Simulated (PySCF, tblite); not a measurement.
Isomers of [C6H17P2]+ (charge +1). All values are computed: GFN2-xTB (tblite) harmonic vibrations without scaling, gas phase. Against measured fundamentals such values can be off by several per cent, at times by over 20. Modes of hydrogen on phosphorus can be 10 to 20 % off. One conformer each.

Electronic energies: PBE0/pcSseg-1 single points on the GFN2-xTB geometries (PySCF, gas phase).

| SMILES | electronic energy, lowest = 0 (kJ/mol) |
| --- | --- |
| CCCC[PH2+]CCP | 129.3 |
| CCC[P+](C)(C)CP | 14.5 |
| CCC[P@H+](C)CCP | 67.3 |
| CCC[P@+](C)(P)CC | 4.4 |
| CC(C)(C)[P+](C)(C)P | 0.0 |
| CCCC[P+](C)(C)P | 7.1 |
| CCCC[P@@H+](C)CP | 67.2 |
| CC(C)P([PH3+])C(C)C | 131.6 |

Problem. How do GFN2-xTB zero-point energies change the relative energies?

Solution. 
```
             SMILES  ZPE (kJ/mol)  of it from modes above 1550 cm⁻¹  electronic (kJ/mol)  with ZPE, lowest = 0 (kJ/mol)  lowest mode (cm⁻¹)  rings
CC(C)(C)[P+](C)(C)P         556.1                             297.7                  0.0                            0.0                  60      0
   CCC[P@+](C)(P)CC         558.1                             296.2                  4.4                            6.3                  43      0
    CCCC[P+](C)(C)P         557.6                             295.9                  7.1                            8.6                  29      0
    CCC[P+](C)(C)CP         555.0                             296.2                 14.5                           13.4                  68      0
   CCCC[P@@H+](C)CP         554.8                             291.9                 67.2                           65.8                  29      0
    CCC[P@H+](C)CCP         555.4                             292.3                 67.3                           66.5                  52      0
      CCCC[PH2+]CCP         555.7                             289.0                129.3                          128.9                  29      0
CC(C)P([PH3+])C(C)C         558.2                             294.8                131.6                          133.7                  36      0
```

The zero-point energies span 3.4 kJ/mol, from `CCCC[P@@H+](C)CP` to `CC(C)P([PH3+])C(C)C`. The order is unchanged.

Problem. And how do the electronic energies of GFN2-xTB itself compare?

Solution. `CC(C)(C)[P+](C)(C)P` 0.0; `CCC[P@+](C)(P)CC` 20.8; `CCCC[P+](C)(C)P` 21.3; `CCC[P+](C)(C)CP` 49.9; `CCCC[P@@H+](C)CP` 81.9; `CCC[P@H+](C)CCP` 70.0; `CCCC[PH2+]CCP` 106.3; `CC(C)P([PH3+])C(C)C` 85.2 kJ/mol, lowest = 0. Against the energies above, taken from the same isomer `CC(C)(C)[P+](C)(C)P`, the largest difference is 46.4 kJ/mol.

Problem. What do entropy and thermal enthalpy add at 298.15 K and 1 bar (rigid rotor, harmonic oscillator, one conformer each)?

Solution. 
| SMILES | point group | symmetry number | S (J/(mol K)) | H − H(0) (kJ/mol) | ZPE + H − H(0) − TS (kJ/mol) |
| --- | --- | --- | --- | --- | --- |
| CC(C)(C)[P+](C)(C)P | C1 | 1 | 460.0 | 37.53 | 456.5 |
| CCC[P@+](C)(P)CC | C1 | 1 | 484.2 | 38.11 | 451.8 |
| CCCC[P+](C)(C)P | C1 | 1 | 482.2 | 37.71 | 451.6 |
| CCC[P+](C)(C)CP | C1 | 1 | 465.3 | 36.94 | 453.2 |
| CCCC[P@@H+](C)CP | C1 | 1 | 474.5 | 36.26 | 449.5 |
| CCC[P@H+](C)CCP | C1 | 1 | 463.6 | 35.72 | 452.8 |
| CCCC[PH2+]CCP | C1 | 1 | 466.7 | 34.88 | 451.5 |
| CC(C)P([PH3+])C(C)C | C1 | 1 | 467.8 | 37.32 | 456.1 |

Wall time of the runs with 25 atoms in the input, where recorded: PBE0/pcSseg-1 NMR shielding in PySCF (8 runs), 38 s to 2.7 min each. They ran on one thread of various Arm Neoverse and Intel Xeon processors (where recorded). Some hosts were shared, so the times are rough.
